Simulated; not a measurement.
Born–Oppenheimer molecular dynamics of BBrFH3 (6 atoms, charge 0, multiplicity 1). It starts at the highest image of a converged band, a first-order saddle point between two minima.

Method: RKS PBE0/def2-SVP.

* ensemble: NVE (velocity Verlet)
* time step: 0.5 fs
* steps asked: 200
* starting velocities drawn for: 100 K
* seed: 5893

First frame:

```xyz
6
Properties=species:S:1:pos:R:3
B 0.011 -0.183 0.048
F 0.005 0.150 1.534
H 1.065 0.087 -0.458
H -1.061 0.020 -0.451
Br 0.081 -2.311 0.587
H 0.044 -1.045 1.663
```

(1) What does the run give?

(2) What happens to the structure?

(3) How do temperature and energy run in time?

Answers

(1) The run went to its last step.

| Property | Result |
| --- | --- |
| steps done | 200 |
| time covered | 100 fs |
| mean temperature over the second half | 1342 K |
| spread of the potential energy over the second half | 8.2 meV per atom |
| mean potential energy of the second half above the start | -107.0 meV per atom |

The conserved energy stayed within 0.057 meV per atom of its start (net change -0.03 meV per atom), so the integration is sound. The kinetic energy rose, since the run started high on the potential surface and went downhill. It ends in pieces (BFH2 + BrH), so much of that is their flight and rotation, not heat. A run of 0.1 ps of so small a system gives no equilibrium averages. The orbitals stay closed-shell, which can raise the energy where a bond breaks towards radicals; this wasn't checked here.

(2) Between its relaxed ends the band would form B1–Br5, F2–H6 and break B1–F2, Br5–H6. These pairs go: B1–Br5 2.20 → 3.72 Å, F2–H6 1.20 → 4.91 Å, B1–F2 1.52 → 1.32 Å, Br5–H6 1.66 → 1.44 Å. In the last frame they stand as before the step (other bonds may differ from the relaxed reactants and products). It ends as BFH2 + BrH. Pairs count as bonded within 1.25 times the sum of covalent radii (0.12 Å more for H–H). Another seed would give other details.

(3) 
| time (fs) | T (K) | potential energy less start (eV) | conserved less start (meV/atom) |
| --- | --- | --- | --- |
| 0.0 | 100 | 0.000 | 0.00 |
| 8.0 | 36 | 0.033 | 0.03 |
| 16.0 | 262 | -0.083 | 0.03 |
| 24.0 | 807 | -0.365 | -0.03 |
| 32.0 | 968 | -0.448 | 0.03 |
| 40.0 | 1075 | -0.504 | 0.01 |
| 48.0 | 1150 | -0.543 | 0.00 |
| 56.0 | 1144 | -0.540 | 0.03 |
| 64.0 | 1369 | -0.656 | 0.00 |
| 72.0 | 1338 | -0.640 | 0.02 |
| 80.0 | 1341 | -0.641 | 0.02 |
| 88.0 | 1469 | -0.708 | -0.01 |
| 96.0 | 1384 | -0.663 | 0.03 |

The run took 8.6 min on 1 thread of Arm Neoverse V1, with other jobs on the host, peak memory 0.16 GiB.
